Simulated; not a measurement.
Cr(III)(chelate)3: gap (eV) at several levels, gas phase, relaxed structures. HOMO and LUMO are taken over both spins. Names give formal oxidation states. The structures are stationary points that may keep the symmetry of their start.

| species | state | geometry | PBE-D4/def2-SVP | PBE-D4/def2-TZVP | r2SCAN-D4/def2-TZVP | PBE0-D4/def2-SVP | PBE0-D4/def2-TZVP |
| --- | --- | --- | --- | --- | --- | --- | --- |
| Cr(OAc)3 (C6H9CrO6) | quartet | PBE-D4/def2-SVP | 2.76 | 2.76 | 3.69 | 6.31 | 6.51 |
| fac-Cr(formylacetonate)3 (C12H15CrO6) | quartet | PBE-D4/def2-SVP | 1.76 | 1.69 | 2.50 | 4.58 | 4.55 |
| Cr(3-Clacac)3 (C15H18Cl3CrO6) | quartet | PBE-D4/def2-SVP | 1.64 | 1.60 | 2.33 | 4.23 | 4.24 |
| mer-Cr(acnac)3 (C15H24CrN3O3) | quartet | PBE-D4/def2-SVP | 1.49 | 1.44 | 2.18 | 4.13 | 4.10 |
| fac-Cr(maa)3 (C15H21CrO9) | quartet | PBE-D4/def2-SVP | 2.07 | 2.03 | 2.89 | 4.87 | 4.90 |

Over the 5 species that have every level, the mean is 1.94 at PBE-D4/def2-SVP, 1.90 at PBE-D4/def2-TZVP, 2.72 at r2SCAN-D4/def2-TZVP, 4.82 at PBE0-D4/def2-SVP, 4.86 at PBE0-D4/def2-TZVP. Orbital gaps grow with the share of exact exchange and aren't one observable across functionals.

Run times: 35 timed runs behind this (inputs of 22 to 46 atoms) took 3.7 to 39 s of wall time each (median 11 s), on one NVIDIA H100 GPU, with 2 to 4 threads of AMD EPYC 7R13. The hosts and some GPUs were shared, so the times are rough. The program was a development build.
